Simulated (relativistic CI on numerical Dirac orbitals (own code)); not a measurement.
Calculated levels, Ds⁸⁷⁺

Computed by Dirac-Coulomb-Breit CI, separate exchange-only KLI orbitals for each configuration, model QED, unscaled Slater integrals (own radial code, finite nucleus).

Configurations in the expansion (outside the closed core [Ne]): 3s²3p⁶3d⁵, 3s²3p⁵3d⁶, 3s²3p⁴3d⁷, 3s3p⁶3d⁶, 3p⁶3d⁷, 3s3p⁵3d⁷, 3s²3p⁶3d⁴4s, 3s²3p⁶3d⁴4p, 3s²3p⁴3d⁶4s, 3s²3p⁶3d⁴4d, 3s²3p⁵3d⁵4s, 3s²3p⁶3d⁴4f, 3s²3p⁴3d⁶4p, 3s²3p⁶3d³4s², 3s²3p⁵3d⁵4p, 3s²3p⁶3d³4s4p, 3s3p⁵3d⁶4s, 3s²3p⁶3d³4s4d, 3s²3p⁶3d⁴5s, 3s²3p⁶3d³4p², 3s²3p⁵3d⁴4s², 3s3p⁶3d⁵4s, 3s²3p⁶3d⁴5d, 3s²3p⁶3d⁴5g, 3s²3p⁶3d³4d², 3p⁶3d⁵4s². Levels of other configurations are missing.

The lowest level is 3s²3p⁶3d⁵ ²D5/2, with 29 % of that term; Hund's rules for 3s²3p⁶3d⁵ give ⁶S with J = 5/2, of which the calculation keeps J, while another term leads.

```tsv
No.	Configuration	Term	J	E (Ry)	%	Landé g
1	3s²3p⁶3d⁵	²D	5/2	0.000	29	1.189
2	3s²3p⁶3d⁵	⁴P	5/2	32.098	27	1.283
3	3s²3p⁶3d⁵	²H	11/2	33.164	49	1.066
4	3s²3p⁶3d⁵	⁴G	7/2	33.276	28	1.144
5	3s²3p⁶3d⁵	⁴D	3/2	33.709	36	1.070
6	3s²3p⁶3d⁵	²G	9/2	34.104	39	1.105
7	3s²3p⁶3d⁵	²D	5/2	34.740	44	1.100
8	3s²3p⁶3d⁵	²G	7/2	35.214	39	1.037
9	3s²3p⁶3d⁵	²S	1/2	35.628	39	1.641
10	3s²3p⁶3d⁵	²D	3/2	37.877	69	0.801
11	3s²3p⁶3d⁵	⁶S	5/2	65.306	41	1.326
12	3s²3p⁶3d⁵	⁴G	11/2	66.101	52	1.075
13	3s²3p⁶3d⁵	⁴D	7/2	66.332	53	1.192
14	3s²3p⁶3d⁵	⁴G	9/2	66.446	66	1.122
15	3s²3p⁶3d⁵	²I	13/2	66.481	100	1.047
16	3s²3p⁶3d⁵	⁴D	1/2	67.467	80	0.370
17	3s²3p⁶3d⁵	²F	5/2	67.518	43	1.007
18	3s²3p⁶3d⁵	⁴P	3/2	67.527	54	1.134
19	3s²3p⁶3d⁵	²H	9/2	68.031	54	1.073
20	3s²3p⁶3d⁵	²G	7/2	68.304	61	0.959
21	3s²3p⁶3d⁵	²D	3/2	68.658	80	0.848
22	3s²3p⁶3d⁵	⁴F	5/2	68.845	66	1.033
23	3s²3p⁶3d⁵	²G	7/2	69.472	50	1.005
24	3s²3p⁶3d⁵	⁴P	1/2	69.642	53	1.711
25	3s²3p⁶3d⁵	²G	9/2	70.589	82	1.090
26	3p⁵3d⁶(3F)	⁴G°	11/2	71.923	44	1.223
27	3s²3p⁶3d⁵	²P	3/2	72.688	74	1.156
28	3p⁵3d⁶(1D)	²D°	5/2	73.070	32	1.204
29	3p⁵3d⁶(3F)	⁴F°	9/2	73.214	39	1.207
30	3s²3p⁶3d⁵	²D	5/2	73.294	84	1.155
31	3p⁵3d⁶(3P)	⁴D°	7/2	73.757	36	1.237
32	3p⁵3d⁶(1D)	²P°	1/2	74.645	44	1.069
33	3p⁵3d⁶(3F)	²F°	7/2	76.288	30	1.180
34	3p⁵3d⁶(1S)	²P°	3/2	77.405	37	1.280
35	3p⁵3d⁶(3F)	²D°	5/2	78.816	29	1.162
36	3p⁵3d⁶(1S)	²P°	3/2	78.951	28	1.280
37	3s²3p⁶3d⁵	⁴P	5/2	99.888	31	1.255
38	3s²3p⁶3d⁵	²H	11/2	100.875	51	1.057
39	3s²3p⁶3d⁵	²F	7/2	100.979	28	1.150
40	3s²3p⁶3d⁵	⁴D	3/2	101.458	34	1.026
41	3s²3p⁶3d⁵	²G	9/2	101.867	45	1.099
42	3s²3p⁶3d⁵	²D	5/2	102.528	51	1.094
43	3s²3p⁶3d⁵	²G	7/2	102.981	43	1.021
44	3s²3p⁶3d⁵	²S	1/2	103.682	40	1.502
45	3p⁵3d⁶(5D)	⁶F°	11/2	104.663	46	1.216
```

Energies count from the lowest computed level; ° marks odd parity. Percentages are summed over parent terms; the parents shown are those of the largest component, closed shells are left out there.

The mean weight of the leading LS term, summed over parents, in these 45 levels is 48 %, and that of the leading jj configuration (from the same eigenvectors) 100 %, so jj coupling describes them better and the LS labels are nominal.

At this charge energies of transitions that change n are usually good to better than 1 %, and those within a shell (Δn = 0) to a few per cent.

LS names give the leading component of a level, which can be under half, so a name can repeat, a term be missing and a line seem to break the LS rules.

Run time: the run behind this needed 24 s (wall time) on one thread (processor not recorded).
